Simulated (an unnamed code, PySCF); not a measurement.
Al(F)(Cl)2(OH2) (AlCl2FH2O), SMILES O.[F][Al]([Cl])[Cl] (of its parts, which are bonded in the computed structure), neutral, multiplicity 1.

Geometry optimised at B3LYP-D3(BJ)/def2-SVP. The structure was generated by enumeration; whether it is a known compound was not checked.

Vertical ionisation energy (IE) and electron affinity (EA) in eV. Rows of orbital energies are one-electron estimates. Where ΔSCF, EOM or ADC give a negative EA the extra electron is unbound and the value depends on the basis.

```
level                                                                        IE     EA
------------------------------------------------------------------------  -----  -----
−ε(HOMO), −ε(LUMO), r2SCAN/def2-TZVP (PySCF)                                ___    ___
−ε(HOMO), −ε(LUMO), PBE/def2-TZVP (PySCF)                                  7.42   1.76
ΔSCF, CAM-B3LYP/def2-SVPD (unnamed code), final states of multiplicity 2 and 2  11.46  -0.09
ΔSCF, PBE/def2-SVPD (unnamed code), final states of multiplicity 2 and 2        10.71   0.10
```

Problem. Complete the blanks. (An estimate is asked for; the answer gives what the named calculation found.)

Solution. 
- −ε(HOMO), −ε(LUMO), r2SCAN/def2-TZVP (PySCF), IE: 7.80
- −ε(HOMO), −ε(LUMO), r2SCAN/def2-TZVP (PySCF), EA: 1.08

Problem. What vertical singlet–triplet gap does ΔSCF give with CAM-B3LYP/def2-SVPD (unnamed code) and with PBE/def2-SVPD (unnamed code)? (An estimate is asked for; the answer gives what the named calculation found.)

Solution. 7.38 and 6.33 eV (triplet above singlet where positive).
